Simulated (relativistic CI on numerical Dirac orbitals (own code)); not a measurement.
# What each ingredient does to the levels of Hs³²⁺

Base calculation: Dirac-Coulomb-Breit CI, KLI orbitals optimised for each configuration, QED by a radiative potential, unscaled Slater integrals.

Configuration list (outside the closed core [Kr] 4d10): 4f14.5s2.5p6.5d8, 4f14.5s2.5p6.5d7.5f, 4f14.5s2.5p5.5d9, 4f14.5s2.5p6.5d7.6s, 4f14.5s2.5p6.5d7.5g, 4f14.5s2.5p5.5d8.5f, 4f14.5s.5p6.5d9, 4f14.5s2.5p6.5d6.5f.6s, 4f14.5s2.5p6.5d7.6p, 4f14.5s2.5p5.5d8.5g, 4f14.5s.5p6.5d8.5f, 4f14.5s2.5p6.5d6.6s.6p, 4f14.5s2.5p6.5d7.6d, 4f14.5s2.5p5.5d8.6s, 4f14.5s2.5p6.5d7.6f, 4f14.5s2.5p6.5d7.7p, 4f14.5s2.5p5.5d8.6d, 4f13.5s2.5p6.5d9, 4f14.5p6.5d9.5f, 4f14.5s2.5p6.5d6.6s2, 4f14.5s2.5p6.5d5.5f.6s2, 4f14.5s2.5p6.5d5.5g.6s2, 4f14.5s2.5p5.5d6.5f.6s2, 4f14.5p6.5d10, 4f14.5p5.5d10.5f, 4f14.5p6.5d9.6s, 4f14.5p5.5d10.6s, 4f14.5p5.5d9.5f.6s. Double excitations out of closed p, d and f shells are left out; levels of such configurations are missing from the list, as are those of other unlisted configurations, and high levels can miss mixing partners. These lack a partner that the ground configuration has and come out too high: 4f14.5s2.5p5.5d8.5g, 4f14.5s2.5p5.5d8.6d.

Variants: (1) P86 correlation estimate; (2) Breit term removed; (3) non-relativistic limit. Shifts of the energy above 4f14.5s2.5p6.5d8 3F_4, in cm⁻¹, for the lowest level and the first level of each name with at least 55 % of one term (blank where a level changes its place among those of its configuration and J or its character, or is not in the variant):

```json
{"Level": "4f14.5s2.5p6.5d8 3F_4", "Base": "0", "Δ(1)": "0", "Δ(2)": "0", "Δ(3)": "0"}
{"Level": "4f14.5s2.5p6.5d8 3F_3", "Base": "234146", "Δ(1)": "-2", "Δ(2)": "+3517", "Δ(3)": "-234146"}
{"Level": "4f14.5s2.5p6.5d8 3P_1", "Base": "266662", "Δ(1)": "+1", "Δ(2)": "+3299", "Δ(3)": "-234231"}
{"Level": "4f14.5s2.5p6.5d8 1G_4", "Base": "270475", "Δ(1)": "0", "Δ(2)": "+3748", "Δ(3)": "-226461"}
{"Level": "4f14.5s2.5p6.5d8 3F_2", "Base": "487274", "Δ(1)": "-4", "Δ(2)": "+7103", "Δ(3)": ""}
{"Level": "4f14.5s2.5p6.5d7.5f 3P°_0", "Base": "1539377", "Δ(1)": "+1547", "Δ(2)": "+2211", "Δ(3)": ""}
```

At this charge energies of transitions that change n are usually good to better than 1 %, and those within a shell (Δn = 0) to a few per cent. Terms inside the open d or f shell come out 10 to 20 % too wide with unscaled integrals.

Ionisation energy from the two ground configurations alone: base 1059.31 eV; P86 correlation estimate 1061.41 eV; Breit term removed 1059.86 eV. The NIST ASD value (theoretical) is 1060 eV.

LS names give the leading component of a level, which can be under half, so a name can repeat, a term be missing and a line seem to break the LS rules.

Run times: 4 timed runs behind this needed 6.8 to 10 s of wall time each, on one thread of Arm Neoverse V1. The hosts were shared, so the times are rough.
